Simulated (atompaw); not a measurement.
# radium (Ra): PAW (atompaw) pseudisation with PBEsol, scalar-relativistic reference atom.

The input file (atompaw 4.2.0.5):

```
Ra 88
GGA-PBESOL scalarrelativistic loggrid 2001 logderivrange -5 5 251
7 7 6 4 0 0
7 0 1.5
7 1 0
6 2 0
0 0 0
c
c
c
c
c
v
v
c
c
c
c
v
v
c
c
c
v
c
2
3.00 2.55 2.95 2.90
n
n
y
3.3
n
custom polynom2 7 10 vanderbiltortho sinc
bessel
2.25
3.00
2.50
3.00
3.00
3.00
PWSCFOUT
UPFDX 0.0125d0 UPFXMIN -7.d0 UPFZMESH 88.d0
END
```

Command:

```bash
atompaw < Ra.input > Ra.log
```

The program printed (summary file):

```
Completed calculations for Ra (AE)

 Exchange-correlation type: GGA, Perdew-Burke-Ernzerhof modified (PBEsol)

 Radial integration grid is logarithmic
 r0 =   7.8597703E-05 h =   6.9165979E-03   n =      2001 rmax =   8.0000000E+01

 Scalar relativistic calculation

 AEatom converged in  31 iterations
   nz     =  88.00
   delta  =       2.027636662449E-14

 All Electron Orbital energies:
  n  l      occupancy      energy
  1  0      2.0000000E+00 -7.6594791E+03
  2  0      2.0000000E+00 -1.4078157E+03
  3  0      2.0000000E+00 -3.4935224E+02
  4  0      2.0000000E+00 -8.5833408E+01
  5  0      2.0000000E+00 -1.8020253E+01
  6  0      2.0000000E+00 -2.7745877E+00
  7  0      1.5000000E+00 -4.0084454E-01
  2  1      6.0000000E+00 -1.1857894E+03
  3  1      6.0000000E+00 -2.8701380E+02
  4  1      6.0000000E+00 -6.5445675E+01
  5  1      6.0000000E+00 -1.1928756E+01
  6  1      6.0000000E+00 -1.4185385E+00
  7  1      0.0000000E+00 -2.0121781E-01
  3  2      1.0000000E+01 -2.2933586E+02
  4  2      1.0000000E+01 -4.3720164E+01
  5  2      1.0000000E+01 -5.2857532E+00
  6  2      0.0000000E+00 -2.6676183E-01
  4  3      1.4000000E+01 -2.0232753E+01

 Total energy
   Total                    :   -49935.85379179001029

 ---
 Completed calculations for Ra (SC)

 Exchange-correlation type: GGA, Perdew-Burke-Ernzerhof modified (PBEsol)

 Radial integration grid is logarithmic
 r0 =   7.8597703E-05 h =   6.9165979E-03   n =      2001 rmax =   8.0000000E+01

 Scalar relativistic calculation

 SCatom converged in   4 iterations
   nz     =  88.00
   delta  =       3.237314776577E-14

 Valence Electron Orbital energies:
  n  l      occupancy      energy
   6  0      2.0000000E+00 -2.7745877E+00
   7  0      1.5000000E+00 -4.0084454E-01
   6  1      6.0000000E+00 -1.4185385E+00
   7  1      0.0000000E+00 -2.0121781E-01
   6  2      0.0000000E+00 -2.6676183E-01

 Total energy
   Total                    :   -49935.85379181655298
   Valence                  :     -898.07282231517172

 PAW parameters:
       lmax =            2
         rc =    3.0148020275862750
        irc =         1527
   rc_shape =    2.5536689001863677
    rc_vloc =    2.9528884454607032
    rc_core =    2.9123207120579608
   Vloc: truncated form - Vps(r)=A.sin(qr)/r for r<rc
   Projector type: improved polynomial pseudization + Vanderbilt ortho.
   Sinc^2 compensation charge shape zeroed at   2.5537E+00

 Number of basis functions     6
 No.   n  nodes  l      Energy         Cp coeff         Occ
  1    6    5    0   -0.2774588E+01 -0.7779782E+00  0.2000000E+01
  2    7    6    0   -0.4008445E+00  0.1145288E+02  0.1500000E+01
  3    6    4    1   -0.1418539E+01  0.2813100E+00  0.6000000E+01
  4    7    5    1   -0.2012178E+00  0.8523320E+02  0.0000000E+00
  5    6    3    2   -0.2667618E+00  0.1065381E+02  0.0000000E+00
  6  999    4    2    0.3300000E+01 -0.1187298E+01  0.0000000E+00

 Eigenvalues of overlap operator (in the basis of projectors):
    1        2.71865889E-01
    2        9.92142028E-01
    3        2.78052733E+00
    4        9.16988252E+01
    5        2.95247658E+02
    6        7.00496801E+03

 Orbital leakage outside PAW augmentation regions
   orb  is_core?  %out_of_sphere
   1 0    T           0.00
   2 0    T           0.00
   3 0    T           0.00
   4 0    T           0.00
   5 0    T           0.00
   6 0    F           1.88
   7 0    F          86.51
   2 1    T           0.00
   3 1    T           0.00
   4 1    T           0.00
   5 1    T           0.00
   6 1    F          10.35
   7 1    F          95.40
   3 2    T           0.00
   4 2    T           0.00
   5 2    T           0.01
   6 2    F          65.27
   4 3    T           0.00

 Summary of PAW energies
   Total valence energy     :   -898.07291574057115
   Smooth energy            :     26.22511255826755
   One center               :   -924.29802829883874
   Smooth kinetic           :      8.96423753293588
   Vloc energy              :     12.42941230860419
   Smooth exch-corr         :     -6.34393066193328
   One-center xc            :   -853.50461045113911
```

The run took about 11 s on one core of a shared server CPU.
